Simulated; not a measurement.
`C[S][SnH]([Cl])[Cl]` → `C[S][Sn][Cl]` + HCl  (stannylene formation by 1,1-elimination)

Computed with an electronic-structure code on PBE0-D4/def2-TZVP structures; ΔE is electronic, products minus reactants. CCSD(T)/CBS is the MP2 limit (def2-TZVPP, def2-QZVPP) plus CCSD(T) − MP2 in def2-TZVPP, frozen cores. This one scheme is used for every species. Functionals use def2-TZVPP. Elements past krypton have def2 core potentials. For Sn outer-core shells are correlated without core-valence functions, which leaves a few kJ/mol of doubt a bond. One conformer a species, not always the lowest.

```
        level  ΔE (kcal/mol)
         PBE0           11.9
HF/def2-QZVPP           15.4
```

(1) What does CCSD(T)/CBS give? (An estimate is asked.)

Largest T1 diagnostic among the species: 0.015.

Results:

(1) The program gave: +14.4 kcal/mol. The listed levels differ from it by -2.5, 1.0 kcal/mol.

The D4 term adds +3.0 kcal/mol with B3LYP and +1.7 kcal/mol with PBE0; it sums over pairs of atoms, weighted by their polarisabilities, and B3LYP, whose exchange is more repulsive, gets the larger term. From PBE to PBE0 (25 % exact exchange), in def2-TZVPP and without D4, ΔE moves by +4.8 kcal/mol. At CCSD(T), def2-SVP lies −1.0 kcal/mol from the extrapolated value and def2-TZVPP −0.8 kcal/mol.

B3LYP here is the variant with VWN-RPA as its local correlation; programs differ in this.

CCSD(T)/CBS has its own doubt, a few kJ/mol and more with outer-core shells, so smaller differences from it don't rank the levels.

Wall-clock times of runs on species here (2 to 9 atoms): PBE0-D4/def2-TZVP vibrational analysis, 1.5 s on 2 threads; CCSD(T)/def2-TZVPP single point (3 runs), 0.25 to 13 s each on 2 threads, plus one NVIDIA H100 GPU for 2 of the runs; CCSD(T)/def2-SVP single point (3 runs), 0.1 to 26 s each on 2 threads; PBE0-D4/def2-TZVP relaxation (3 runs), 0.65 to 57 s each on 2 to 4 threads. The processor wasn't recorded. Some GPUs were shared, so the times are rough. The program was a development build.
